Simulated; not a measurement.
Reactions of CH5BrOSi (`O[SiH2]CBr`).

Program: an electronic-structure code. Geometries: PBE0-D4/def2-TZVP. ΔE: electronic, gas phase. CCSD(T)/CBS adds triple-zeta CCSD(T) − MP2 to the extrapolated MP2 energy (def2 sets, frozen cores). This one scheme is used for every species, atoms too. DFT in def2-TZVPP. B3LYP here is the variant with VWN-RPA as its local correlation; programs differ in this. Open shells (•) are unrestricted, without spin–orbit coupling. Spin–orbit coupling would lower the free atoms: a little for C, O, Si; clearly for Br. Elements past krypton have def2 core potentials. For Br, I, Te outer-core shells are correlated without core-valence functions, so the limit isn't a true one: a few kJ/mol of doubt a bond, and 10 to 20 or more in all where bonds break to atoms. Scalar relativity is left out up to krypton. Each species was taken in one conformer, which may not be the lowest.

| reaction | CCSD/CBS(def2) (kcal/mol) | ωB97X-V (kcal/mol) | B3LYP-D4 (kcal/mol) | HF/CBS(def2) (kcal/mol) |
| --- | --- | --- | --- | --- |
| `O[SiH2]CBr` + fluoromethane → `FC[SiH2]CBr` + H₂O | 26.6 | 26.1 | 26.3 | 31.9 |
| `O[SiH2]CBr` → Br• + `[CH2][SiH2]O`• | 71.8 | 72.9 | 69.2 | 38.3 |
| `O[SiH2]CBr` + CH₄ → `C[SiH2]CBr` + H₂O | 22.8 | 23.1 | 23.6 | 27.1 |
| `O[SiH2]CBr` + H₂Te → `O[SiH2][TeH]` + `CBr` | -15.1 | -14.6 | -15.3 | -15.3 |
| `O[SiH2]CBr` → `CBr` + `O[SiH]` | 44.1 | 45.7 | 41.9 | 41.2 |
| `O[SiH2]CBr` + HI → `BrCI` + silanol | 14.8 | 15.4 | 14.3 | 15.6 |
| `O[SiH2]CBr` + H₂S → `O[SiH2]CS` + HBr | -1.3 | -2.0 | -1.8 | -0.2 |
| `O[SiH2]CBr` + H₂ → silanol + `CBr` | -4.8 | -4.9 | -4.7 | -11.1 |
| `O[SiH2]CBr` → Br• + C• + 5 H• + O• + Si• | 726.6 | 734.1 | 729.0 | 534.9 |
| `O[SiH2]CBr` + `FC[SiH3]` → `O[SiH2][SiH2]CF` + `CBr` | 3.0 | 1.8 | 1.4 | 3.5 |

(1) Give the CCSD(T)/CBS values in the same order. (Estimate.)

Largest T1 diagnostic: 0.016, for `O[SiH]`.

Answers

(1) Computed: 26.0, 75.4, 22.4, -15.1, 44.6, 14.3, -1.5, -3.5, 736.8, 3.0 kcal/mol.

Wall times of runs on species here (2 to 12 atoms): PBE0-D4/def2-TZVPP single point (20 runs), 0.05 to 6 s each on 2 to 4 threads; wB97X-V/def2-TZVPP single point (20 runs), 0.15 to 14 s each on 2 to 4 threads; CCSD(T)/def2-TZVPP single point (20 runs), 0.1 s to 4.4 min each on 2 to 4 threads, plus one NVIDIA H100 GPU for one of the runs; PBE0-D4/def2-TZVP vibrational analysis (18 runs), 0.15 s to 2.3 min each on 2 to 4 threads. They ran on various AMD EPYC, Arm Neoverse and Intel Xeon processors (where recorded). Some hosts and some GPUs were shared, and the program was a development build.
